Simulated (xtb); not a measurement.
Intended: cyanoethylene (C3H3N), singlet, geometry from GFN2-xTB, GFN2-xTB with ALPB(water) (xtb).

xtb was given this input:
```
$ xtb mol.xyz --gfn 2 --chrg 1 --uhf 0 --alpb water --json

# file mol.xyz
7

C     -0.18079014    -1.61580414     0.00036893
C      0.56661727    -0.51823197    -0.00249564
C      0.00984574     0.77832356     0.00014554
H     -1.25731398    -1.56538366     0.00488629
H      0.26122400    -2.59764951    -0.00171648
H      1.64864793    -0.55402136    -0.00703253
N     -0.43237074     1.83590426     0.00224997
```

Output, abridged:

```
   ID    Z sym.   atoms
    1    6 C      1-3
    2    1 H      4-6
    3    7 N      7

           -------------------------------------------------
          |                Calculation Setup                |
           -------------------------------------------------

           -------------------------------------------------
          |                 G F N 2 - x T B                 |
           -------------------------------------------------

      * Solvation model:               ALPB
        Solvent                        water
        Parameter file                 internal GFN2-xTB/ALPB
        Dielectric constant                8.0200E+01
        Reference state                gsolv [1 M gas/solution]
        Free energy shift                  1.0808E-03 Eh       6.7819E-01 kcal/mol
        Temperature                        2.9815E+02 K
        Density                            1.0000E+00 kg/L
        Solvent mass                       1.8000E+01 g/mol
        Interaction kernel             P16
        Born radius scaling (c1)           1.4744E+00
        Born radii integrator          GBOBC
        Born offset                        0.0000E+00 a0       0.0000E+00 AA
        H-bond correction              true
        Ion screening                  false
        Surface tension                    1.0000E-05 Eh       1.5569E+01 dyn/cm
        Grid points                               230 per atom

          ...................................................
          :                      SETUP                      :
          :.................................................:
          :  # basis functions                  19          :
          :  # atomic orbitals                  19          :
          :  # shells                           11          :
          :  # electrons                        19          :
          :  max. iterations                   250          :
          :  Hamiltonian                  GFN2-xTB          :
          :  restarted?                      false          :
          :  GBSA solvation                   true          :
          :  PC potential                    false          :
          :  electronic temp.          300.0000000     K    :
          :  accuracy                    1.0000000          :
          :  -> integral cutoff          0.2500000E+02      :
          :  -> integral neglect         0.1000000E-07      :
          :  -> SCF convergence          0.1000000E-05 Eh   :
[...]
         :: total energy             -10.332990675707 Eh    ::
[...]
             Fermi-level           -0.4626896 Eh          -12.5904 eV

     #   Z          covCN         q      C6AA      α(0)
     1   6 C        2.849    -0.050    29.228     8.861
     2   6 C        2.886     0.026    27.422     8.585
     3   6 C        1.907     0.188    26.635     8.335
     4   1 H        0.926     0.278     0.778     1.379
     5   1 H        0.926     0.290     0.738     1.343
     6   1 H        0.925     0.292     0.734     1.340
     7   7 N        0.911    -0.024    21.710     6.739

 Mol. C6AA /au·bohr⁶  :        530.715038
 Mol. C8AA /au·bohr⁸  :      13409.103740
 Mol. α(0) /au        :         36.581623

Wiberg/Mayer (AO) data.
largest (>0.10) Wiberg bond orders for each atom

 ---------------------------------------------------------------------------
     #   Z sym  total        # sym  WBO       # sym  WBO       # sym  WBO
 ---------------------------------------------------------------------------
     1   6 C    3.901 --     2 C    1.982     4 H    0.796     5 H    0.791
                             7 N    0.259
     2   6 C    3.940 --     1 C    1.982     3 C    1.069     6 H    0.755
     3   6 C    3.928 --     7 N    2.771     2 C    1.069
     4   1 H    0.911 --     1 C    0.796
     5   1 H    0.906 --     1 C    0.791
     6   1 H    0.904 --     2 C    0.755
     7   7 N    3.298 --     3 C    2.771     1 C    0.259
 ---------------------------------------------------------------------------

Topologies differ in total number of bonds
Writing topology from bond orders to xtbtopo.mol

molecular dipole:
                 x           y           z       tot (Debye)
 q only:        0.459      -2.232      -0.002
   full:        0.582      -2.358      -0.003       6.174
molecular quadrupole (traceless):
                xx          xy          yy          xz          yz          zz
 q only:       -0.236       0.438       7.188      -0.028       0.002      -6.952
  q+dip:        1.040       0.212       7.745      -0.041       0.003      -8.785
   full:        0.844       0.847       5.860      -0.031      -0.001      -6.703

           -------------------------------------------------
          | TOTAL ENERGY              -10.332990675707 Eh   |
          | GRADIENT NORM               0.063939699126 Eh/α |
          | HOMO-LUMO GAP               4.079438067137 eV   |
           -------------------------------------------------

normal termination of xtb
```

### Question
What went wrong, and how is it mended?

### Answer
The charge was typed as 1. The run ends without an error, but with the wrong result: -10.33299 Eh against -10.80014 Eh for the correct input (293.1 kcal/mol). Signs: gap 4.08 eV in place of 4.15 eV; gradient norm 0.064 Eh/bohr in place of 0.011 Eh/bohr. Mend: --chrg 0.
```diff
-$ xtb mol.xyz --gfn 2 --chrg 1 --uhf 0 --alpb water --json
+$ xtb mol.xyz --gfn 2 --chrg 0 --uhf 0 --alpb water --json
```
